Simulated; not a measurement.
Diborane mono Et (C₂H₁₀B₂). The state is a singlet with charge 0. Geometry PBE0-D4/def2-SVP, basis def2-TZVP.

| atom | x (Å) | y (Å) | z (Å) |
| --- | --- | --- | --- |
| B1 | 0.1466 | -0.8865 | 0.5537 |
| B2 | 1.6190 | -0.7480 | -0.4303 |
| C3 | -1.0492 | 0.1444 | 0.5243 |
| C4 | -0.9437 | 1.3452 | -0.4062 |
| H5 | 0.1021 | -1.8515 | 1.2792 |
| H6 | 1.3384 | -0.2864 | 0.7652 |
| H7 | 1.7577 | 0.1799 | -1.1853 |
| H8 | 2.4626 | -1.5998 | -0.3201 |
| H9 | 0.4712 | -1.3326 | -0.6794 |
| H10 | -1.2042 | 0.4772 | 1.5679 |
| H11 | -1.9621 | -0.4389 | 0.2998 |
| H12 | -0.8389 | 1.0368 | -1.4584 |
| H13 | -1.8324 | 1.9921 | -0.3415 |
| H14 | -0.0670 | 1.9682 | -0.1688 |

```tsv
run	HOMO (eV)	LUMO (eV)
A	-8.30	-0.95
B	-7.34	-1.57
C	-7.63	-1.22
D	-10.05	0.54
E	-8.70	-0.56
F	-8.89	-0.36
```

HSE06 is defined as in plane-wave codes, on full-range PBE exchange. Another isomer (singlet) lies 0.51 eV lower at PBE0-D4/def2-TZVP; other spin states weren't run for this one.

Question: The runs used BHLYP, HSE06, PBE, PBE0, r2SCAN, r2SCAN0. Estimate which is which.

Answer: A HSE06 (range-separated); B PBE (0 % exact exchange); C r2SCAN (0 % exact exchange); D BHLYP (50 % exact exchange); E PBE0 (25 % exact exchange); F r2SCAN0 (25 % exact exchange). Exact exchange lowers occupied and raises empty levels; among semilocal functionals meta-GGAs tend to open the gap a little, and such runs are hard to tell apart. The gap grows from 5.77 eV (PBE) to 10.59 eV (BHLYP).

Run times: 6 timed runs behind this (inputs of 14 atoms) needed 3 to 5 s of wall time each (median 3.2 s), on 2 threads of Arm Neoverse V1. For example: PBE0-D4/def2-TZVP single point, 3 s. Launch command: `dft run in.yaml --threads 2 --pin off --events-out ev --progress --plain --max-ram 4352MiB`. The hosts were shared, and the program was a development build.
